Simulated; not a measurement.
One change: `CO[SiH](F)O[SiH2]Cl` becomes `CO[SiH](F)SC`.

PBE0-D4/def2-TZVP geometries, multiplicity 1. Each molecule was computed in one conformer, which needn't be the lowest.

```csv
property,`CO[SiH](F)O[SiH2]Cl`
LUMO energy (PBE0/def2-TZVPP) / eV,0.32
HOMO energy (ωB97M-V/def2-TZVPP) / eV,-11.19
HOMO–LUMO gap (PBE0/def2-TZVPP) / eV,9.13
size of the dipole moment (ωB97M-V/def2-TZVPP) / D,1.76
HOMO energy (B3LYP/def2-TZVPP) / eV,-8.57
HOMO–LUMO gap (ωB97M-V/def2-TZVPP) / eV,13.24
```

Problem. Give the same properties after the change, and the shifts. (Estimate.)

Solution. Computed: 
```tsv
property	`CO[SiH](F)SC`	shift
LUMO energy (PBE0/def2-TZVPP) / eV	0.11	-0.21
HOMO energy (ωB97M-V/def2-TZVPP) / eV	-9.40	1.79
HOMO–LUMO gap (PBE0/def2-TZVPP) / eV	7.30	-1.83
size of the dipole moment (ωB97M-V/def2-TZVPP) / D	0.87	-0.89
HOMO energy (B3LYP/def2-TZVPP) / eV	-6.95	1.62
HOMO–LUMO gap (ωB97M-V/def2-TZVPP) / eV	11.33	-1.91
```

With PBE0 the HOMO rises by 1.61 eV and the LUMO falls by 0.21 eV, so the gap narrows by about 1.82 eV. PBE moves the HOMO by 1.27 eV and ωB97M-V by 1.79 eV. Dipoles are sizes alone; their direction can turn.

B3LYP here is the variant with VWN-RPA as its local correlation; programs differ in this.

Positive LUMOs are unbound, so they and the gaps depend on the basis.

Wall times of runs on species here (13 atoms): PBE0-D4/def2-TZVPP single point (2 runs), 3.3 to 4 s each; wB97M-V/def2-TZVPP single point (2 runs), 5.5 to 7.5 s each; PBE0-D4/def2-TZVP relaxation (2 runs), 32 s to 2.6 min each. They ran on one NVIDIA H100 GPU, with 2 threads of AMD EPYC 7R13. The hosts and some GPUs were shared with other jobs. The program was a development build.
